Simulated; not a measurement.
Excited configurations of Np I: one electron is placed in a higher orbital outside [Rn] 5f4 6d1 7s1. The ground configuration is [Rn] 5f4 6d1 7s2. All-electron calculation, scalar-relativistic Kohn-Sham, LDA (Slater exchange, Perdew-Wang correlation), spin-unpolarised, spherical densities, point nucleus. Program: a radial shooting solver on a logarithmic mesh with Libxc functionals. Excitation = E - E(ground); binding = E(ion) - E, where the ion is the core of charge +1; n* = 1/sqrt(2 binding) in atomic units, and the quantum defect is n - n*.

outer orbital,excitation (eV),binding (eV),n*,quantum defect,eigenvalue (eV),<r> (bohr)
6f,6.108,0.934,3.817,2.183,-0.429,16.68
7p,3.373,3.669,1.926,5.074,-1.886,5.689
7d,5.538,1.504,3.008,3.992,-0.728,11.41
7f,6.384,0.658,4.546,2.454,-0.372,28.01

The Delta-SCF ionisation energy is 7.042 eV (NIST Atomic Spectra Database: 6.266 eV, measured). Self-interaction in the functional shifts the binding energies and quantum defects, so they are the method's values and not measured ones. Spin polarisation and multiplet splitting are left out, so open shells lie too high by an amount that depends on their filling. Spin-orbit splitting is averaged out at the scalar-relativistic level.

Beside tabulated values, note that spin-unpolarised runs miss the spin-polarisation part of the exchange energy of open shells, and scalar-relativistic runs lack spin-orbit coupling.

Run times: 6 timed runs behind this needed 0.16 to 0.21 s of wall time each (median 0.18 s), on one thread (processor not recorded).
